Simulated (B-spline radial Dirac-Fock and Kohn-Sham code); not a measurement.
## Elastic and transport cross sections of flerovium for positrons

The computed values come from a radial finite-basis atomic code: relativistic (Dirac) partial waves in the static field of the Dirac-Fock atom, without polarisation or absorption potentials. Below a few hundred eV the neglected polarisation potential matters, most of all at small angles. σ_tr1 and σ_tr2 weight the cross section with 1 − P₁ and 1 − P₂ of cos θ; "backward" is the share scattered beyond 90°.

```tsv
energy (eV)	σ (a₀²)	σ_tr1 (a₀²)	σ_tr2 (a₀²)	σ/σ_tr1	backward (%)
125	24.1	5.03	8.30	4.79	6.3
178	21.5	4.02	6.73	5.34	5.5
290	18.2	2.90	4.96	6.29	4.5
534	?	?	?	?	?
608	14.0	1.68	2.99	8.32	3.2
1120	11.1	1.03	1.89	10.8	2.3
1160	10.9	1.00	1.83	10.9	2.3
1430	10.0	0.838	1.55	12.0	2.0
1990	8.75	0.626	1.18	14.0	1.7
4400	6.14	0.292	0.580	21.1	0.97
16600	3.19	0.0657	0.142	48.5	0.33
31500	2.25	0.0291	0.0657	77.4	0.18
53300	1.68	0.0143	0.0334	118	0.10
59200	1.59	0.0123	0.0291	129	0.089
103000	1.18	0.00559	0.0137	210	0.045
146000	0.983	0.00335	0.00838	293	0.028
```

Problem. Fill in the row for 534 eV.

Solution. σ = 14.7 a₀², σ_tr1 = 1.86 a₀², σ_tr2 = 3.28 a₀², σ/σ_tr1 = 7.90, backward 3.4 %. The ratio σ/σ_tr1 is roughly the number of elastic collisions that randomise the direction.
